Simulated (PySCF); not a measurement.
Structure problem from calculated spectra and properties.

Formula: C6H11N.

| Item | Value |
| --- | --- |
| Dipole | 1.03 D [CAM-B3LYP/def2-SVPD] |
| UV, strongest line | among the 8 lowest singlet transitions: S4 at 6.90 eV (180 nm, f = 0.316) [TDDFT CAM-B3LYP/def2-SVPD] |
| 1H NMR | chemical shifts (computed TMS as zero) by class: 5.63 (1 H), 3.85 (2 H), 3.09 (2 H), 2.47 (2 H), 1.73 (3 H), 0.54 (1 H) ppm [GIAO PBE0/pcSseg-1] |
| Rotational structure | rotational constants A, B, C: 6.046, 1.796, 1.457 GHz [GFN2-xTB] |
| UV, first state | lowest singlet excitation: 5.92 eV (209 nm, f = 0.003) [TDDFT CAM-B3LYP/def2-SVPD] |
| Polarisability | 78.6 au [CAM-B3LYP/def2-SVPD] |
| 13C NMR | chemical shifts (computed TMS as zero) by class: 147.9 (1 C), 122.8 (1 C), 52.4 (1 C), 51.4 (1 C), 36.7 (1 C), 18.7 (1 C) ppm [GIAO PBE0/pcSseg-1] |

Gas-phase values; electronic properties from PySCF, density fitting. Levels stand in brackets. Geometry: GFN2-xTB, one conformer, isolated molecule. NMR values are class means; diastereotopic atoms form classes of their own.

Question: Give a SMILES that accounts for the data.

Answer: Numbering: `[CH3:1]/[CH:2]=[C:3]1/[CH2:4][CH2:5][NH:6][CH2:7]1`. Its formula, C6H11N, gives 2 degrees of unsaturation: 1 ring and 1 π bond in the structure found. 6 carbons fall into 6 classes; from least to most shielded: fully substituted alkene carbon [C3] (147.9 ppm), alkene CH carbon [C2] (122.8 ppm), ring sp3 carbon bound to nitrogen [C7] (52.4 ppm), ring sp3 carbon bound to nitrogen [C5] (51.4 ppm), allylic carbon [C4] (36.7 ppm), allylic carbon [C1] (18.7 ppm). Hydrogen classes from least to most shielded: 1 H on an alkene CH carbon, C2 (5.63 ppm), 2 H on an sp3 carbon bound to nitrogen, C7 (3.85 ppm), 2 H on an sp3 carbon bound to nitrogen, C5 (3.09 ppm), 2 H on an allylic carbon, C4 (2.47 ppm), 3 H on an allylic carbon, C1 (1.73 ppm), 1 H on a secondary amine nitrogen, N6 (0.54 ppm). The optimised geometry has point group C1 and is an asymmetric top. Structure: `C/C=C1/CCNC1`. Computed isomers that give other values at the same levels: `C=C1CC[C@H](N)C1` (13C chemical shifts (computed TMS as zero) by class: 160.3 (1 C), 115.1 (1 C), 58.0 (1 C), 50.6 (1 C), 37.2 (1 C), 32.5 (1 C) ppm); `C1C[C@H]2CC[C@@H]1N2` (13C chemical shifts (computed TMS as zero) by class: 59.1 (2 C), 33.5 (4 C) ppm); `CCN[C@]12C[C@H]1C2` (rotational constant A: 7.155 GHz; this holds for the one conformer computed). The assignments are read from this structure; whether some other isomer fits the data as well wasn't checked.

Wall times with 18 atoms in the input: PBE0/pcSseg-1 NMR shielding (3 runs), 18 to 75 s each; TDDFT CAM-B3LYP/def2-SVPD, 50 s; TDDFT PBE0/def2-SVPD, 98 s. They ran on one thread of Arm Neoverse V1 or Intel Xeon at 2.5 GHz (where recorded). This isn't a like-for-like benchmark. Some hosts were shared with other jobs.
